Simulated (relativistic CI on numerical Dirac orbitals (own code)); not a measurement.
Energy levels of Cn⁸⁵⁺

Calculated at this level of theory: Dirac-Coulomb-Breit CI, separate exchange-only KLI orbitals for each configuration, model QED (radiative potential, 1s self-energy scaled to tabulated hydrogen-like ionisation energies up to Z = 110 and extrapolated), unscaled Slater integrals (own radial code, finite nucleus).

Configurations in the expansion (outside the closed core [Ne]): 3s²3p⁶3d⁹, 3s²3p⁵3d¹⁰, 3s3p⁶3d¹⁰, 3s²3p⁶3d⁸4s, 3s²3p⁶3d⁸4p, 3s²3p⁶3d⁸4d, 3s²3p⁴3d¹⁰4s, 3s²3p⁵3d⁹4s, 3s²3p⁶3d⁸4f, 3s²3p⁶3d⁷4s², 3s²3p⁴3d¹⁰4p, 3s²3p⁵3d⁹4p, 3s²3p⁶3d⁷4s4p, 3s²3p⁴3d¹⁰4d, 3s²3p⁶3d⁷4s4d, 3s²3p⁶3d⁸5s. Levels of other configurations are missing.

The lowest level is 3s²3p⁶3d⁹ ²D5/2, with 100 % of that term; Hund's rules for 3s²3p⁶3d⁹ give ²D with J = 5/2, in agreement.

| No. | Configuration | Term | J | E (eV) | % | Next component (%) | Landé g |
| --- | --- | --- | --- | --- | --- | --- | --- |
| 1 | 3s²3p⁶3d⁹ | ²D | 5/2 | 0.00 | 100 |  | 1.171 |
| 2 | 3s²3p⁶3d⁹ | ²D | 3/2 | 476.79 | 100 |  | 0.768 |
| 3 | 3s²3p⁵3d¹⁰ | ²P° | 3/2 | 1154.76 | 100 |  | 1.302 |
| 4 | 3s²3p⁵3d¹⁰ | ²P° | 1/2 | 3901.14 | 100 |  | 0.616 |
| 5 | 3d⁸(3F)4s | ⁴F | 9/2 | 4010.36 | 82 | 18 ²G | 1.266 |
| 6 | 3d⁸(3F)4s | ²F | 7/2 | 4016.54 | 61 | 21 ⁴F | 1.087 |
| 7 | 3d⁸(1D)4s | ²D | 5/2 | 4028.48 | 48 | 44 ⁴P | 1.331 |
| 8 | 3d⁸(1D)4s | ²D | 3/2 | 4031.80 | 49 | 36 ²P | 1.001 |
| 9 | 3d⁸(1S)4s | ²S | 1/2 | 4067.33 | 57 | 29 ⁴P | 1.986 |
| 10 | 3d⁸(3F)4p | ⁴D° | 7/2 | 4211.66 | 44 | 26 ²F° | 1.236 |
| 11 | 3d⁸(3F)4p | ²G° | 9/2 | 4213.84 | 41 | 25 ⁴G° | 1.117 |
| 12 | 3d⁸(1D)4p | ²P° | 3/2 | 4228.88 | 30 | 29 ²D° | 1.270 |
| 13 | 3d⁸(1D)4p | ²F° | 5/2 | 4230.09 | 39 | 30 ²D° | 1.063 |
| 14 | 3d⁸(1S)4p | ²P° | 1/2 | 4267.32 | 67 | 24 ⁴D° | 0.643 |
| 15 | 3s3p⁶3d¹⁰ | ²S | 1/2 | 4374.86 | 100 |  | 1.953 |
| 16 | 3d⁸(3F)4s | ⁴F | 7/2 | 4487.70 | 76 | 23 ²F | 1.186 |
| 17 | 3d⁸(3F)4s | ⁴F | 5/2 | 4489.75 | 63 | 36 ²F | 0.944 |
| 18 | 3d⁸(3P)4s | ⁴P | 5/2 | 4504.92 | 49 | 23 ²F | 1.281 |
| 19 | 3d⁸(3P)4s | ⁴P | 3/2 | 4506.80 | 28 | 27 ²P | 1.072 |
| 20 | 3d⁸(1G)4s | ²G | 9/2 | 4510.29 | 82 | 18 ⁴F | 1.121 |
| 21 | 3d⁸(1G)4s | ²G | 7/2 | 4512.39 | 81 | 16 ²F | 0.907 |
| 22 | 3d⁸(3P)4s | ⁴P | 3/2 | 4515.76 | 64 | 33 ²P | 1.536 |
| 23 | 3d⁸(3P)4s | ²P | 1/2 | 4519.77 | 67 | 33 ⁴P | 1.307 |
| 24 | 3d⁸(3F)4p | ⁴G° | 7/2 | 4688.07 | 54 | 19 ²G° | 0.991 |
| 25 | 3d⁸(3F)4p | ⁴F° | 5/2 | 4690.17 | 38 | 27 ⁴D° | 1.088 |
| 26 | 3s²3p⁶3d⁸4p | ²D° | 3/2 | 4705.13 | 26 | 23 ⁴D° | 1.171 |
| 27 | 3d⁸(3P)4p | ²D° | 5/2 | 4707.81 | 29 | 26 ²F° | 1.061 |
| 28 | 3d⁸(1G)4p | ²H° | 9/2 | 4709.78 | 61 | 29 ²G° | 0.973 |
| 29 | 3d⁸(3P)4p | ⁴P° | 1/2 | 4713.80 | 51 | 28 ⁴D° | 1.758 |
| 30 | 3d⁸(1G)4p | ²F° | 7/2 | 4715.36 | 53 | 33 ²G° | 1.061 |

Energies count from the lowest computed level; ° marks odd parity. Percentages are summed over parent terms; the parents shown are those of the largest component, closed shells are left out there.

The mean weight of the leading LS term, summed over parents, in these 30 levels is 61 %, and that of the leading jj configuration (from the same eigenvectors) 100 %, so jj coupling describes them better and the LS labels are nominal.

At this charge energies of transitions that change n are usually good to better than 1 %, and those within a shell (Δn = 0) to a few per cent.

LS names give the leading component of a level, which can be under half, so a name can repeat, a term be missing and a line seem to break the LS rules.

Timing: the calculation behind this took 1 s of wall time on one thread (processor not recorded).
